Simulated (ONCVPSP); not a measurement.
Logarithmic derivatives: thorium (Th), ONCV

ONCVPSP 4.0.1 input, shortened (lines: element, Z, core and valence counts, functional; n l f; lmax; l rc ep ncon nbas qcut; lloc lpopt rc5 dvloc0; l nproj debl; icmod fcfact rcfact), PBEsol, scalar-relativistic:

```
  Th 90.00   13    4  -116133      upf
    1    0    2.00
    2    0    2.00
    2    1    6.00
    3    0    2.00
    3    1    6.00
    3    2   10.00
    4    0    2.00
    4    1    6.00
    4    2   10.00
    4    3   14.00
    5    0    2.00
    5    1    6.00
    5    2   10.00
    6    0    2.00
    6    1    6.00
    6    2    2.00
    7    0    2.00
    3
    0    1.95    0.00    4    8    4.90
    1    3.15    0.00    4    7    3.60
    2    4.00    0.00    3    8    3.50
    3    4.00    0.07    3    8    3.10
    4    5    1.55    0.00
    0    2    2.80
    1    1    3.90
    2    1    2.00
    3    2    1.00
    3    4.75    1.35
```

In the f channel the program set the typed energies aside and used -0.141, 0.859 Ha.

The phase is arctan(r·R′/R) of the radial function R(r), unwrapped; energies in Ha, scanned from -3 to 5 Ha. A pole is an energy at which the radial function vanishes at the test radius. The pseudo phase is shifted by a multiple of π to meet the all-electron one at the reference energy, and phase errors are pseudo minus all-electron; the curves can meet again beyond the range given. Levels narrower than the energy grid can be missing from the lists of poles. Where the grid stepped over a known ghost or core level, its pole and its step of π were put in at the level’s energy.

Q: For each channel, where are the poles, and over which energies does the pseudopotential scatter like the atom?

A:

| channel | radius (bohr) | reference energy (Ha) | poles, all-electron | poles, pseudo | unbroken range about the reference energy with phases within 0.05 rad | phase error 1 Ha above the reference energy (rad) |
| --- | --- | --- | --- | --- | --- | --- |
| s | 1.98 | -0.16 | -0.76 | -1.13, -0.76 | above -1.1 | +0.000 |
| p | 3.19 | -0.86 | -0.76, 1.80 | -0.77, -0.14, 2.00 | below -0.4 | -2.655 |
| d | 4.06 | -0.11 | 0.03, 1.49, 3.81 | 0.03, 1.22, 2.02, 4.41 | below 0.5 | -0.043 |
| f | 4.06 | -0.14 | -0.12, 0.98, 2.69 | -0.12, 0.96, 1.21 | below 1.0 | -0.000 |

Note: ghosts flagged at negative energy: s at -30.9 eV, p at -5.5 eV; GHOST(+) flagged for f at 29.7 eV. A true bound ghost makes a file unfit for plane-wave use.

Phases in the f channel:

| E (Ha) | all-electron | pseudo |
| --- | --- | --- |
| -2.98 | 1.461 | 1.459 |
| -2.54 | 1.451 | 1.449 |
| -2.10 | 1.438 | 1.436 |
| -1.66 | 1.421 | 1.418 |
| -1.22 | 1.394 | 1.391 |
| -0.78 | 1.347 | 1.343 |
| -0.34 | 1.214 | 1.210 |
| 0.10 | -2.177 | -2.186 |
| 0.54 | -4.367 | -4.379 |
| 0.98 | -4.714 | -4.722 |
| 1.42 | -4.987 | -7.927 |
| 1.86 | -7.505 | -8.059 |
| 2.30 | -7.779 | -8.409 |
| 2.74 | -7.862 | -10.156 |
| 3.18 | -7.946 | -10.712 |
| 3.62 | -8.312 | -10.839 |
| 4.06 | -10.771 | -10.897 |
| 4.50 | -10.924 | -10.932 |
| 4.94 | -10.976 | -10.957 |

The ONCVPSP run behind this took 4.7 s of wall time on one thread (processor not recorded).
